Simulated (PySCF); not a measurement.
Deuteron quadrupole couplings in W(THF)(CO)5

Compound: W(THF)(CO)5, C9H8O6W (singlet state).
Geometry (PBE0-D3(BJ)/def2-SVP, Å), atoms numbered from 1 in this order:
```xyz
24
C9H8O6W angstrom
W     -0.1507    0.2846   -1.7530
O      0.0360   -0.0807    0.4879
C      1.1205    0.3898    1.2950
C      0.6615    0.1759    2.7262
C     -0.2382   -1.0501    2.5963
C     -0.9253   -0.8018    1.2662
H      1.3104    1.4423    1.0393
H      2.0207   -0.1989    1.0486
H      1.5028    0.0292    3.4173
H      0.0814    1.0440    3.0768
H      0.3656   -1.9700    2.5503
H     -0.9542   -1.1556    3.4230
H     -1.1908   -1.7186    0.7204
H     -1.8308   -0.1795    1.3694
C     -0.3212    0.5934   -3.7008
O     -0.4224    0.7711   -4.8361
C      1.8334   -0.1936   -2.0378
O      2.9326   -0.4476   -2.2440
C     -2.1385    0.7859   -1.5388
O     -3.2457    1.0766   -1.4700
C      0.3744    2.2652   -1.5449
O      0.6691    3.3727   -1.4900
C     -0.6757   -1.6781   -2.0936
O     -0.9726   -2.7566   -2.3477
```

Level: PBE0/pcSseg-1 (def2-TZVP on W) (PySCF, non-relativistic but for the core potentials past Kr); Q(2H) = 0.00286 b; rigid geometry, the same for H and D, with no vibrational averaging.

Question: Rank these positions by the coupling χzz of a deuteron there, largest first.
A. H7 (hydrogen on carbon)
B. H12 (hydrogen on carbon)
C. H8 (hydrogen on carbon)

Answer: B (196 kHz), A (188 kHz), C (184 kHz).

Question: Tabulate Vzz, the asymmetry η and χzz = 234.96 MHz × Q × Vzz for every hydrogen position.

Answer: 
```csv
atom,bonded to,bond length (Å),Vzz (au),η,χzz (kHz)
H7,C3,1.100,0.2804,0.07,188
H8,C3,1.103,0.2737,0.06,184
H9,C4,1.099,0.2918,0.01,196
H10,C4,1.101,0.2842,0.01,191
H11,C5,1.101,0.2841,0.01,191
H12,C5,1.099,0.2917,0.01,196
H13,C6,1.100,0.2806,0.07,189
H14,C6,1.104,0.2736,0.06,184
```

Question: A static deuteron (I = 1) shows a doublet split by (3/2)χ, (3/4)χ(1 + η) and (3/4)χ(1 − η) with the field along z, y and x of the gradient. What are these for H12?

Answer: With |χ| = 196.0 kHz and η = 0.010: 294, 148 and 146 kHz, to first order and without motion.

Geometry: PBE0-D3(BJ)/def2-SVP; no solvent, vibrations or thermal averaging. Atoms past krypton carry effective core potentials; spin–orbit coupling is left out. The small basis limits the accuracy of the gradients.

Timing: the PBE0/pcSseg-1 W:def2-TZVP NMR shielding run behind this (24 atoms in its input) needed 1.9 min on 2 threads of AMD EPYC 7B13, with a peak memory of 2.6 GiB. The host was shared, so the time is rough.
